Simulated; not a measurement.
One change: `BCC(F)Br` becomes `CC(F)Br`.

PBE0-D4/def2-TZVP geometries, multiplicity 1. Each molecule was computed in one conformer, which needn't be the lowest.

Scalar relativity is left out up to krypton.

```tsv
property	`BCC(F)Br`
LUMO energy (PBE0/def2-TZVPP) / eV	-1.81
size of the dipole moment (PBE/def2-TZVPP) / D	1.93
HOMO–LUMO gap (PBE/def2-TZVPP) / eV	3.95
HOMO–LUMO gap (B3LYP/def2-TZVPP) / eV	5.82
LUMO energy (PBE/def2-TZVPP) / eV	-2.86
HOMO energy (PBE/def2-TZVPP) / eV	-6.81
```

What does the change do to each property? (Estimate.)

The calculation gave: 
| property | `CC(F)Br` | shift |
| --- | --- | --- |
| LUMO energy (PBE0/def2-TZVPP) / eV | -0.12 | 1.69 |
| size of the dipole moment (PBE/def2-TZVPP) / D | 2.14 | 0.21 |
| HOMO–LUMO gap (PBE/def2-TZVPP) / eV | 5.68 | 1.73 |
| HOMO–LUMO gap (B3LYP/def2-TZVPP) / eV | 7.49 | 1.67 |
| LUMO energy (PBE/def2-TZVPP) / eV | -1.15 | 1.71 |
| HOMO energy (PBE/def2-TZVPP) / eV | -6.83 | -0.02 |

Dipoles are sizes alone; their direction can turn.

B3LYP here is the variant with VWN-RPA as its local correlation; programs differ in this.

Spin–orbit coupling is left out; it splits and shifts lone-pair levels of the heavy atoms by tenths of an eV.

Positive LUMOs are unbound, so they and the gaps depend on the basis.

Wall times of runs on species here (8 to 10 atoms): PBE0-D4/def2-TZVPP single point (2 runs), 2.7 to 3.4 s each on 2 to 4 threads; PBE0-D4/def2-TZVP relaxation (2 runs), 24 to 47 s each on 2 to 4 threads; PBE0-D4/def2-TZVP vibrational analysis, 2.1 min on 2 threads. The processor was Arm Neoverse V2 (where recorded). Some hosts were shared with other jobs. The program was a development build.
